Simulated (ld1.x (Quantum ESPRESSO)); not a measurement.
# Transferability test, TM potential for dysprosium

Dy (Z = 66), norm-conserving Troullier–Martins (Kleinman–Bylander form), made with ld1.x (Quantum ESPRESSO) 7.5 (LDA (PZ), scalar-relativistic). Core [Kr] 4d10, reference 4f10 5s2 5p6 5d0 6s2 6p0. Waves: 5s (bound): rc 2.05 bohr; 5p (bound): rc 2.30 bohr; 5d (bound, empty): rc 2.25 bohr; 4f (bound): rc 1.35 bohr. Local part: all-electron potential smoothed inside 1.85 bohr (lloc = -1). Core correction: Bessel-smoothed model core, default radius (core density twice the valence density).

Occupied shells without a wave of their own: 6s. They enter only through the test configuration that unscreens the potential, and ld1.x also counts them in the model core charge.

Energies are relative to the spin-unpolarised reference configuration 4f10 5s2 5p6 5d0 6s2 6p0; without spin polarisation the order of configurations can differ from experiment. Spin-polarised rows fill each open shell by Hund’s rule, majority spin first. Not all tests gave a result: 1 of 9 tests not solved or not reliable. The frozen-core shift is the all-electron ΔE with the core orbitals held at their reference shape minus the fully relaxed ΔE.

ld1.x takes every shell without a wave as core, so the model core holds the 6s electrons as well and exchange and correlation see them twice. This cancels in the reference configuration, but the file is broken for other ones, and its errors say nothing about a proper core correction.

```csv
valence configuration,charge,ΔE all-electron (eV),error AE − PS (meV),frozen-core shift (meV)
4f10 5s2 5p6 5d0 6s1 6p0,+1,6.452,-388,+3.3
4f10 5s2 5p6 5d0 6s0 6p0,+2,18.328,-1377,+8.6
4f9 5s2 5p6 5d0 6s0 6p0,+3,44.314,-2054,+19
4f8 5s2 5p6 5d0 6s0 6p0,+4,89.359,-2435,+334
4f10 5s2 5p6 5d0.5 6s1.5 6p0,0,1.303,-94,+0.9
4f10 5s2 5p5 5d0 6s2 6p0,+1,30.791,-42,+38
4f9 5s2 5p6 5d0 6s2 6p0,+1,10.462,+231,+14
4f10 5s2 5p6 5d0 6s2 6p0 (spin-polarised),0,-2.728,+260,+7.9
```

These tests converged, but a pseudo level misses the all-electron one widely, so the file describes the atom poorly there or has found another state: 4f8 5s2 5p6 5d0 6s0 6p0: empty 6s by 3.4 eV.

Cost: the run behind this needed 5.5 s of wall time on one thread (processor not recorded).
